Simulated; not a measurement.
All-electron atom: Og in [Rn] 5f14 6d10 7s2 7p6 (a chosen configuration; the ground configuration is not known).

Calculated with a radial shooting solver on a logarithmic mesh with Libxc functionals: scalar-relativistic Kohn-Sham, TASK exchange with Perdew-Wang LDA correlation, spin-polarised, spherical densities, finite nucleus; meta-GGA in the generalised Kohn-Sham scheme; Fermi nuclear charge, rms radius 6.14 fm (estimated from 0.836 A^(1/3) + 0.57 fm).

Energy parts (hartree):
total: -54163.9625
kinetic: 75610.2207
electron-nucleus: -147856.3782
Hartree: 18831.2648
exchange-correlation: -749.0698

Orbitals (lengths in bohr, moments of r in powers of bohr; <r^-3> diverges for s and p1/2; r(90%) holds 90 % of the orbital's charge):
orbital,occ.,eigenvalue (hartree),<r^4>,<r^-3>,r(90%),<r>
1s,2,-8193.701,4.364e-08,-,0.0170,0.008800
2s,2,-1717.857,5.097e-06,-,0.0591,0.03707
2p,6,-1235.541,7.062e-06,150900,0.0640,0.03877
3s,2,-467.8924,0.0001848,-,0.145,0.09763
3p,6,-340.0366,0.0003041,40750,0.164,0.1093
3d,10,-270.9978,0.0002513,3266,0.157,0.1016
4s,2,-138.3260,0.003426,-,0.298,0.2082
4p,6,-96.96724,0.006039,12150,0.344,0.2386
4d,10,-70.69833,0.007398,925.6,0.363,0.2469
4f,14,-47.41311,0.006499,216.4,0.353,0.2331
5s,2,-38.48897,0.04782,-,0.573,0.4076
5p,6,-24.51150,0.09269,3616,0.677,0.4789
5d,10,-14.68487,0.1531,248.8,0.769,0.5360
5f,14,-5.81271,0.2966,45.88,0.910,0.6116
6s,2,-8.39426,0.7208,-,1.13,0.8046
6p,6,-4.27364,1.796,850.2,1.42,1.003
6d,10,-1.38518,5.788,42.46,1.90,1.302
7s,2,-1.09802,20.10,-,2.60,1.808
7p,6,-0.28343,100.5,104.3,3.90,2.649

The highest occupied level is 7p at -7.712 eV. Summed over all electrons, <r^2> = 96.15 bohr^2, which gives a Langevin (diamagnetic) susceptibility term of -76.2 x 10^-6 cm^3/mol. The density falls to 0.001 e/bohr^3 at r = 4.71 bohr.

The run behind this took 0.44 s (wall time) on one thread (processor not recorded).
